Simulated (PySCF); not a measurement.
C₇H₁₄O₂Si.
Numbering: `[CH3:1][C:2](=[O:3])[O:4][SiH2:5][CH:6]1[CH2:7][CH2:8][CH2:9][CH2:10]1`

Geometry (PBE0-D3(BJ)/def2-SVP, Å), atoms numbered from 1 in this order:
```xyz
24
C7H14O2Si angstrom
C      3.5054   -0.6438    1.0436
C      2.6421    0.5608    1.2664
O      3.0329    1.6398    1.6360
O      1.3501    0.3262    1.0108
Si     0.2298    1.6150    1.2425
C     -1.4283    0.8546    0.8357
C     -1.8167   -0.3459    1.7071
C     -3.3208   -0.5236    1.4525
C     -3.8497    0.8749    1.0596
C     -2.6201    1.8013    1.0352
H      4.5504   -0.4032    1.2677
H      3.4070   -0.9805    0.0011
H      3.1584   -1.4690    1.6826
H      0.5756    2.7357    0.3246
H      0.2674    2.0518    2.6673
H     -1.4012    0.5324   -0.2228
H     -1.6392   -0.1026    2.7700
H     -1.2268   -1.2470    1.4834
H     -3.8395   -0.9415    2.3284
H     -3.4778   -1.2359    0.6276
H     -4.3201    0.8426    0.0649
H     -4.6190    1.2434    1.7550
H     -2.5228    2.3203    2.0057
H     -2.6871    2.5825    0.2629
```

Probes without a nucleus sit at each ring's centroid and 1 Å off its mean plane on both sides; NICS is minus the shielding there, NICSzz its component along the normal. Level: GIAO KT3/pcSseg-1 (PySCF, non-relativistic, gas phase) on the PBE0-D3(BJ)/def2-SVP geometry, one conformer.

Ring bond lengths (Å): C6–C7 1.533, C7–C8 1.536, C8–C9 1.546, C9–C10 1.540, C10–C6 1.535.

**Question.** What do the NICS probes read (ppm)?

**Answer.** 
```
           ring                                            type  NICS(0)  NICS(1), two faces  NICS(1)zz, two faces  rms pucker (Å)  centre to ring atoms, mean (Å)
C6–C7–C8–C9–C10  5-membered carbocycle; formal bonds all single     -5.6         -4.4 / -3.9           -5.1 / -4.8            0.18                            1.29
```

**Question.** What can be read from them?

**Answer.** 
- C6–C7–C8–C9–C10: mean NICS(1)zz -4.9 ppm, shielded. C6, C7, C8, C9, C10 have four or more neighbours; no verdict on aromaticity is drawn.

**Question.** How do the values depend on the level or the medium?

**Answer.** 
| level | NICS(0), C6–C7–C8–C9–C10 | mean NICS(1)zz, C6–C7–C8–C9–C10 |
| --- | --- | --- |
| KT3/pcSseg-1, gas | -5.6 | -4.9 |
| PBE0/pcSseg-1, gas | -5.8 | -4.7 |

The geometry is the same throughout.

Time: 83 s wall; peak memory 1.0 GiB. Hardware: Arm Neoverse V1, one thread, no GPU, shared host with 64 logical CPUs at a one-minute load of 40. This is the whole shielding run at KT3/pcSseg-1, SCF included.
